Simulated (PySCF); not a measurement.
A PySCF script (with the pyscf-properties extension) for the NMR shieldings of `O=[C]1C=C(Cl)[C](=O)[GeH2]1`, C₄H₃ClGeO₂, on a GFN2-xTB geometry:

```python
import basis_set_exchange as bse
import numpy as np
from pyscf import gto, dft
from pyscf.prop import nmr

atoms = """
O     0.729736    2.522108   -0.027857
C     0.364454    1.382669   -0.132259
C    -1.017937    0.910142   -0.060805
C    -1.233603   -0.383263    0.254865
Cl   -2.785101   -1.090408    0.339537
C    -0.061338   -1.250879    0.518359
O    -0.068003   -2.254258    1.175418
Ge    1.479456   -0.289587   -0.346201
H    -1.820881    1.606897   -0.254588
H     2.832811   -0.445189    0.293148
H     1.585830   -0.705562   -1.785580
"""
names = dict.fromkeys(["O", "C", "Cl", "Ge", "H"], "pcSseg-1")
basis = {el: gto.basis.parse(bse.get_basis(n, elements=[el], fmt="nwchem")) for el, n in names.items()}
mol = gto.M(atom=atoms, basis=basis, charge=0, verbose=0)
mf = dft.RKS(mol, xc="PBE0")
mf.grids.level = 2
mf.grids.alignment = dft.numint.BLKSIZE   # the property module wants whole blocks of grid points
mf.conv_tol = 1e-9
mf.kernel()

calc = nmr.RKS(mf)   # GIAO
C = mf.mo_coeff
Co = C[:, mf.mo_occ > 0]
resp = mf.gen_response(singlet=True, hermi=2)
def vind(x):   # induced exchange potential for any number of trial vectors
    d = np.einsum("pi,xij,qj->xpq", C, 2 * x.reshape(-1, C.shape[1], Co.shape[1]), Co, optimize=True)
    return np.einsum("xpq,pi,qj->xij", resp(d - d.transpose(0, 2, 1)), C, Co, optimize=True).ravel()
mo1, _ = nmr.rhf.solve_mo1(calc, with_cphf=vind)
sigma = calc.kernel(mo1)
for i, s in enumerate(sigma):   # ppm
    w = np.linalg.eigvalsh((s + s.T) / 2)
    print("%2d %-2s iso %8.1f  s11 %8.1f  s22 %8.1f  s33 %8.1f" % (i, mol.atom_pure_symbol(i), w.mean(), *w))
```

Problem. What does it print?

Solution. 
```
 0 O  iso   -490.2  s11  -1432.3  s22   -406.4  s33    368.1
 1 C  iso    -35.8  s11   -118.6  s22    -72.0  s33     83.1
 2 C  iso     40.0  s11    -64.2  s22     63.3  s33    120.9
 3 C  iso     21.5  s11    -83.9  s22     37.7  s33    110.7
 4 Cl iso    713.8  s11    546.0  s22    768.2  s33    827.3
 5 C  iso    -41.6  s11   -140.0  s22    -61.7  s33     76.9
 6 O  iso   -503.6  s11  -1467.5  s22   -431.2  s33    387.7
 7 Ge iso   1565.9  s11   1435.9  s22   1600.9  s33   1660.9
 8 H  iso     24.7  s11     21.1  s22     23.5  s33     29.4
 9 H  iso     27.4  s11     21.3  s22     22.3  s33     38.5
10 H  iso     27.1  s11     21.3  s22     22.5  s33     37.4
```

These numbers come from an equivalent density-fitted implementation of the same equations, which agrees with the script to about 0.01 ppm for H and up to a few tenths of a ppm for heavy atoms, so last digits may differ.

Relativistic effects, spin–orbit coupling among them, are left out; they matter for Ge and for the light atoms bonded to it.

Size and cost of the density-fitted run: 182 basis functions, 59 s wall time on 1 thread of an Arm Neoverse N1, shared host; peak memory 0.8 GiB.
